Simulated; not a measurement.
```yaml
crystal:
  periodic: [false, false, false]
  atoms:
    - {symbol: Cu, position_ang: [0.424482, -1.666746, 1.720567]}
    - {symbol: Cu, position_ang: [-0.301105, 1.554595, -1.846752]}
    - {symbol: Cu, position_ang: [-0.308704, 0.279532, 0.315456]}
    - {symbol: F, position_ang: [-1.195892, -1.247106, 0.913022]}
    - {symbol: F, position_ang: [-1.056191, 1.321082, -3.437274]}
    - {symbol: F, position_ang: [1.935588, -2.117997, 2.536805]}
    - {symbol: F, position_ang: [0.501834, 1.876630, -0.201823]}
basis:
  gaussian: {orbitals: def2-TZVPD, initial_orbitals: start.molden}
magnetization: {spin_polarized: true, initial_magnetization: 1}
hamiltonian: {xc: {name: CAM-B3LYP}, dispersion: d4}
scf: {omitted_lower_state_checks: [starts]}
output: {orbitals: {seedname: orbitals}}
```

The file start.molden holds the orbitals of an earlier run on this structure, at another level or in another basis.

```sh
$ dft run in.yaml --threads 4 --pin off --events-out ev --progress --plain --max-ram 4787MiB
```

Q: Does this run fit into the memory that it is given?

A: No. It has 304 basis functions, and the program plans for 6 GiB where 5 GiB are given.

Run time: the CAM-B3LYP-D4/def2-TZVPD single point behind this (7 atoms in its input) lasted 3.3 s of wall time on 4 threads of Arm Neoverse V2. The host was shared, and the program was a development build.
